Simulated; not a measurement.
Ionisation ladder of lawrencium, from Lr to Lr21+. Each ion is in the ground configuration listed by NIST, and IE = E(next ion) - E(this ion). Calculated with a radial shooting solver on a logarithmic mesh with Libxc functionals: scalar-relativistic Kohn-Sham, r2SCAN, spin-polarised, spherical densities, finite nucleus; open shells are filled with parallel spins first (spin-orbit coupling, left out, can overturn this in heavy ions); meta-GGA in the generalised Kohn-Sham scheme; Fermi nuclear charge, rms radius 5.95 fm (estimated from 0.836 A^(1/3) + 0.57 fm).

species,configuration,E (hartree),"IE, Delta-SCF (eV)",-e(HOMO) (eV),HOMO,<r> HOMO (bohr),"IE, NIST (eV)",kind,error (eV)
Lr,[Rn] 5f14 7s2 7p1,-37496.5733,4.003,2.209,7p up,5.04,4.96,exp.,-0.957
Lr+,[Rn] 5f14 7s2,-37496.4262,14.219,11.528,7s,3.21,14.54,theory,-0.321
Lr2+,[Rn] 5f14 7s1,-37495.9036,21.637,18.721,7s up,3.00,21.80,theory,-0.163
Lr3+,[Rn] 5f14,-37495.1085,46.298,37.752,5f,0.979,43.6,semi-emp.,+2.698
Lr4+,[Rn] 5f13,-37493.4071,64.109,54.955,5f down,0.951,56,theory,+8.109
Lr5+,[Rn] 5f12,-37491.0511,83.026,73.348,5f down,0.926,80,theory,+3.026
Lr6+,[Rn] 5f11,-37488.0000,102.92,92.775,5f down,0.905,96,theory,+6.9
Lr7+,[Rn] 5f10,-37484.2179,123.68,113.13,5f down,0.885,121,theory,+2.7
Lr8+,[Rn] 5f9,-37479.6725,145.25,134.31,5f down,0.868,143,theory,+2.2
Lr9+,[Rn] 5f8,-37474.3347,167.55,156.26,5f down,0.852,165,theory,+2.5
Lr10+,[Rn] 5f7,-37468.1775,199.06,176.37,6p down,1.26,197,theory,+2.1
Lr11+,[Rn] 5f6,-37460.8623,223.40,196.56,6p down,1.23,216,theory,+7.4
Lr12+,[Rn] 5f5,-37452.6526,248.38,217.29,6p down,1.21,244,theory,+4.4
Lr13+,[Rn] 5f4,-37443.5249,169.39,238.52,6p down,1.19,269,theory,-99.6
Lr14+,[Hg] 5f8 6p1,-37437.3000,258.15,249.66,6p up,1.19,290,theory,-31.9
Lr15+,[Hg] 5f8,-37427.8132,290.24,277.57,5f down,0.806,322,theory,-31.8
Lr16+,[Hg] 5f7,-37417.1469,325.74,312.38,5f up,0.790,344,theory,-18.3
Lr17+,[Hg] 5f6,-37405.1761,352.97,339.33,5f up,0.778,374,theory,-21.0
Lr18+,[Hg] 5f5,-37392.2049,380.74,366.85,5f up,0.767,403,theory,-22.3
Lr19+,[Hg] 5f4,-37378.2128,409.05,394.90,5f up,0.756,431,theory,-22.0
Lr20+,[Hg] 5f3,-37363.1806,437.85,423.47,5f up,0.745,459,theory,-21.1
Lr21+,[Hg] 5f2,-37347.0898,467.13,452.53,5f up,0.736,487,theory,-19.9

Reference values: NIST Atomic Spectra Database (exp. = measured, semi-emp. = semi-empirical, theory = theoretical value adopted there). The ionisation energy per charge of the ion left behind rises most, in proportion, at Lr+ ([Rn] 5f14 7s2), from 4.003 to 7.110 eV. Open shells are spherical and high-spin; term and fine-structure splittings are not resolved. Spin-orbit splitting is averaged out at the scalar-relativistic level. Where the value falls from one ion to the next, the NIST configurations are not the lowest of this model.

Time and hardware: 23 timed runs behind this took 0.24 to 3 s of wall time each (median 0.27 s), on one thread (processor not recorded).
